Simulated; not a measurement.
Valence configurations of the actinium ion Ac+ (all share [Rn]). All-electron calculation, scalar-relativistic Kohn-Sham, LDA (Slater exchange, Perdew-Wang correlation), spin-unpolarised, spherical densities, point nucleus. Program: a radial shooting solver on a logarithmic mesh with Libxc functionals. Energies are relative to 7s2; eigenvalues in eV.

7s2: E (eV) 0.000; e(7s) -9.473
6d0.5 7s1.5: E (eV) 0.564; e(6d) -8.011; e(7s) -9.196
6d1 7s1: E (eV) 1.180; e(6d) -7.638; e(7s) -8.923
5f0.5 7s1.5: E (eV) 1.537; e(5f) -5.268; e(7s) -8.931
5f1 7s1: E (eV) 3.571; e(5f) -3.974; e(7s) -8.466
7s1 7p1: E (eV) 3.862; e(7p) -6.272; e(7s) -10.189
5f1 6d0.5 7s0.5: E (eV) 4.369; e(5f) -3.587; e(6d) -6.607; e(7s) -8.234
5f1.5 7s0.5: E (eV) 5.943; e(5f) -3.155; e(7s) -8.152
7p2: E (eV) 7.841; e(7p) -6.789
5f2: E (eV) 8.500; e(5f) -2.785

NIST lists [Rn] 7s2 as the ground configuration; this level of theory agrees among the configurations tried. The energies are those of spherical spin-averaged densities, not of single terms.

Time and hardware: 10 timed runs behind this needed 0.17 to 0.24 s of wall time each (median 0.18 s), on one thread (processor not recorded).
